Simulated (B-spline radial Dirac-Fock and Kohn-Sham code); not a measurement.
Z = 91 (protactinium), transition energy 1540 keV. Method: a Dirac-Hartree-Slater potential of the neutral atom with a Latter tail (no hole, which puts coefficients of high multipoles low close above an edge), finite nucleus with surface currents. Computed with a radial finite-basis atomic code. Subshells that would emit electrons below 1 keV are left out, and so is internal pair formation.

Problem. A pure transition shows α(K) = 0.00765, L1/L2 = 2.51 and L1/L3 = 26.3. What is its multipolarity?
A. M1
B. E2
C. M4
D. E4
E. E1
F. E3
G. M3
H. M2

Solution. F. For comparison, α(K), L1/L2, L1/L3 are E1 0.00142, 11.8, 24.6; E2 0.00375, 4.47, 27.1; E4 0.0135, 1.76, 22.4; M1 0.00938, 9.05, 187; M2 0.0215, 7.39, 126; M3 0.0351, 5.74, 46.6; M4 0.0537, 4.61, 20.4.
